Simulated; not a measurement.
Effect of the nuclear size on neutral radon, [Rn]. Calculated with a radial shooting solver on a logarithmic mesh with Libxc functionals: Dirac Kohn-Sham, LDA (Slater exchange, Perdew-Wang correlation), spin-unpolarised, spherical densities, finite nucleus; Fermi nuclear charge, rms radius 5.6915 fm. The rms radius is varied about that value; shifts are against it.

rms radius (fm) = 4.8605: total energy shift (eV) -54.8; density at nucleus (e/bohr^3) 4.041e+06; 1s1/2 shift (meV) -21600; 2s1/2 shift (meV) -3420; 5p1/2 shift (meV) -0.271; 6s1/2 shift (meV) -7.09; 6p1/2 shift (meV) 0.162; 6p3/2 shift (meV) 0.475; 7s1/2 (empty) shift (meV) -0.554
rms radius (fm) = 5.1679: total energy shift (eV) -35.0; density at nucleus (e/bohr^3) 3.923e+06; 1s1/2 shift (meV) -13800; 2s1/2 shift (meV) -2180; 5p1/2 shift (meV) -0.176; 6s1/2 shift (meV) -4.54; 6p1/2 shift (meV) 0.103; 6p3/2 shift (meV) 0.304; 7s1/2 (empty) shift (meV) -0.354
rms radius (fm) = 5.6915: total energy shift (eV) 0; density at nucleus (e/bohr^3) 3.744e+06; 1s1/2 shift (meV) 0.000; 2s1/2 shift (meV) 0.000; 5p1/2 shift (meV) 0.000; 6s1/2 shift (meV) 0.000; 6p1/2 shift (meV) 0.000; 6p3/2 shift (meV) 0.000; 7s1/2 (empty) shift (meV) 0.000
rms radius (fm) = 5.9135: total energy shift (eV) 15.4; density at nucleus (e/bohr^3) 3.675e+06; 1s1/2 shift (meV) 6060; 2s1/2 shift (meV) 959; 5p1/2 shift (meV) 0.079; 6s1/2 shift (meV) 1.99; 6p1/2 shift (meV) -0.045; 6p3/2 shift (meV) -0.133; 7s1/2 (empty) shift (meV) 0.155
rms radius (fm) = 6.3403: total energy shift (eV) 45.8; density at nucleus (e/bohr^3) 3.553e+06; 1s1/2 shift (meV) 18100; 2s1/2 shift (meV) 2850; 5p1/2 shift (meV) 0.239; 6s1/2 shift (meV) 5.93; 6p1/2 shift (meV) -0.134; 6p3/2 shift (meV) -0.398; 7s1/2 (empty) shift (meV) 0.463

Slopes of the eigenvalues against <r^2> in GHz/fm^2, as finite differences over the two radii next to the reference (eigenvalue slopes, not the field-shift constants of lines): 1s1/2 582000, 2s1/2 92000, 5p1/2 7.45, 6s1/2 191, 6p1/2 -4.35, 6p3/2 -12.8, 7s1/2 (empty) 14.9.

Timing: 5 timed runs behind this took 0.24 s of wall time each, on one thread (processor not recorded).
